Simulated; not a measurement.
Reaction (formal loss of a carbene): `C[O][Cu-][OH2+]` → `[CH2]` (triplet) + `[OH][Cu-][OH2+]`

Calculated with an electronic-structure code (gas phase, PBE0-D4/def2-TZVP geometries, no zero-point term in ΔE). CCSD(T)/CBS adds triple-zeta CCSD(T) − MP2 to the extrapolated MP2 energy (def2 sets, frozen cores). This one scheme is used for every species. DFT in def2-TZVPP. B3LYP here is the variant with VWN-RPA as its local correlation; programs differ in this. HSE06 is defined as in plane-wave codes. Triplets are unrestricted, without spin–orbit coupling. Scalar relativity is left out up to krypton. One conformer a species, not always the lowest.

Question: Is it downhill or uphill in electronic energy at CCSD(T)/CBS, and by how much? (An estimate is asked.)

Answer: The calculation gave: Uphill: ΔE = +87.7 kcal/mol.

Question: What do these levels give: LDA (SPW92), B97M-V, B3LYP-D4, HSE06-D4, PBE0, r2SCANh, r2SCAN0, CAM-B3LYP, RPA@PBE/def2-TZVPP, CCSD/def2-SVP, MP2/def2-QZVPP, HF/CBS(def2)? (An estimate is asked.)

Answer: Computed: LDA (SPW92) 106.7, B97M-V 90.2, B3LYP-D4 88.8, HSE06-D4 89.1, PBE0 88.0, r2SCANh 83.5, r2SCAN0 82.9, CAM-B3LYP 88.7, RPA@PBE/def2-TZVPP 85.9, CCSD/def2-SVP 88.9, MP2/def2-QZVPP 88.0, HF/CBS(def2) 57.3 kcal/mol.

Largest T1 diagnostic among the species: 0.026, so the coupled-cluster value is less sure than usual.

Leaving LDA and LC-ωPBE aside and taking each functional with its dispersion term where it has one, the values, not all of them listed here, spread over 9.4 kcal/mol, from r2SCAN0-D4 to ωB97X-V. LDA lies +16.5 kcal/mol from PBE without D4. From r2SCAN to r2SCAN0 (25 % exact exchange), in def2-TZVPP and without D4, ΔE moves by −1.2 kcal/mol. In def2-TZVPP, CCSD(T) changes the Hartree–Fock value by +28.8 kcal/mol (the triples alone add +2.3 kcal/mol) and MP2 changes it by +29.8 kcal/mol.

Wall-clock times of runs on species here (3 to 9 atoms): CCSD(T)/def2-SVP single point, 0.46 s on 2 threads; LC-wPBE/def2-TZVPP single point (3 runs), 0.55 to 2 s each on 2 to 4 threads; B3LYP-D4/def2-TZVPP single point (3 runs), 0.66 to 3.6 s each on 2 to 4 threads; CCSD(T)/def2-QZVPP single point, 5.5 s on 2 threads; B97M-V/def2-TZVPP single point (3 runs), 1.1 to 8 s each on 2 to 4 threads; PBE0-D4/def2-TZVP vibrational analysis (3 runs), 1.9 to 89 s each on 2 to 4 threads. They ran on AMD EPYC 7R13 or Arm Neoverse V2. The hosts were shared with other jobs. The program was a development build.
